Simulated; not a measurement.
The numbers below are computed, except where a source is named.
Ionisation of Fm, [Rn] 5f12 7s2, to Fm+, [Rn] 5f12 7s1, under several functionals. Scalar-relativistic Kohn-Sham, spin-unpolarised, spherical densities, finite nucleus; a radial shooting solver on a logarithmic mesh with Libxc functionals. The NIST Atomic Spectra Database gives 6.5 eV (semi-empirical). Rank these functionals by the error of their Delta-SCF ionisation energy: OLYP; SOGGA; MS2 meta-GGA; HCTH/407; LDA (Slater exchange, Perdew-Zunger correlation); exchange-only B88; exchange-only PBE; BP86.

Answer. From best to worst: SOGGA 6.614 eV (+0.114); HCTH/407 6.662 eV (+0.162); OLYP 6.323 eV (-0.177); MS2 meta-GGA 6.707 eV (+0.207); exchange-only PBE 6.164 eV (-0.336); exchange-only B88 6.126 eV (-0.374); BP86 6.909 eV (+0.409); LDA (Slater exchange, Perdew-Zunger correlation) 6.994 eV (+0.494). Spin polarisation and multiplet splitting are left out, so open shells lie too high by an amount that depends on their filling. Spin-orbit splitting is averaged out at the scalar-relativistic level.

Beside tabulated values, note that spin-unpolarised runs miss the spin-polarisation part of the exchange energy of open shells, and scalar-relativistic runs lack spin-orbit coupling.

Run times: 16 timed runs behind this needed 0.15 to 0.2 s of wall time each (median 0.18 s), on one thread (processor not recorded).
